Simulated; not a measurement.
`C=C(N)N` + HI → `C=C(N)I` + NH₃  (substitution at a C–N bond)

Isolated molecules relaxed with PBE0-D4/def2-TZVP; ΔE leaves out vibrations. CCSD(T)/CBS adds triple-zeta CCSD(T) − MP2 to the extrapolated MP2 energy (def2 sets, frozen cores). This one scheme is used for every species. Functionals use def2-TZVPP. HSE06 is defined as in plane-wave codes. def2 core potentials past Kr. For I outer-core shells are correlated without core-valence functions, which leaves a few kJ/mol of doubt a bond. One conformer a species, not always the lowest.

```tsv
level	ΔE (kJ/mol)	difference from CCSD(T)/CBS
r2SCANh-D4	21.1	13.0
r2SCAN0-D4	23.9	15.8
HSE06-D4	20.4	12.3
ωB97X-V	23.0	14.9
PBE-QIDH	19.6	11.5
CCSD/def2-SVP	42.4	34.3
HF/def2-TZVPP	38.4	30.3
SCS-MP2/def2-TZVPP	8.1	0.0
SCS-MP2/def2-QZVPP	4.9	-3.2
HF/CBS(def2)	37.5	29.4
CCSD(T)/CBS	8.1	0
```

Largest T1 diagnostic among the species: 0.011.

From PBE to PBE0 (25 % exact exchange), in def2-TZVPP and without D4, ΔE moves by +6.1 kJ/mol. At CCSD(T), def2-SVP lies +31.0 kJ/mol from the extrapolated value and def2-TZVPP +5.7 kJ/mol. In def2-TZVPP, CCSD(T) changes the Hartree–Fock value by −24.6 kJ/mol (the triples alone add −5.0 kJ/mol) and MP2 changes it by −33.7 kJ/mol.

CCSD(T)/CBS has its own doubt, a few kJ/mol and more with outer-core shells, so smaller differences from it don't rank the levels.

Wall-clock times of runs on species here (2 to 10 atoms): PBE0-D4/def2-TZVPP single point (4 runs), 0.35 to 2.8 s each; PBE0-D4/def2-TZVP vibrational analysis (4 runs), 3.6 s to 1.9 min each. They ran on 2 threads of various AMD EPYC, Arm Neoverse and Intel Xeon processors (where recorded). Some hosts were shared, and the program was a development build.
